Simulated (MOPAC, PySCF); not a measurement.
Constitutional and geometric isomers with formula CH4OSi2. Isolated molecules, 0 K electronic values unless said otherwise. One relaxed conformer stands for each flexible species; it need not be the lowest. Strings in code marks are SMILES.

Quantity: electronic energy of isomers of CH4OSi2 relative to `O=[SiH]C=[SiH2]` (O–Si–C–Si torsion 0°), in kcal/mol. Semi-empirical values (MOPAC) are differences of heats of formation.

Level 1: TPSSh-D3(BJ)/def2-TZVP // B3LYP-D3(BJ)/def2-TZVP (PySCF)
Level 2: B3LYP/3-21G // B3LYP-D3(BJ)/def2-TZVP (PySCF)
Level 3: PBE/6-31G* // B3LYP-D3(BJ)/def2-TZVP (PySCF)
Level 4: AM1 // B3LYP-D3(BJ)/def2-TZVP (MOPAC)

```tsv
species	level 1	level 2	level 3	level 4
`O=C[SiH]=[SiH2]` (O–C–Si–Si torsion 21°)	32.0	17.0	19.9	29.4
`[SiH2]=[Si]1CO1`	26.8	17.4	16.1	62.8
`C1=[SiH][SiH2]O1`	11.5	7.07	3.81	27.4
`[SiH3]C1=[SiH]O1`	33.4	24.8	23.9	41.6
`C=[SiH][SiH]=O` (C–Si–Si–O torsion 180°)	9.91	5.15	4.48	23.3
```
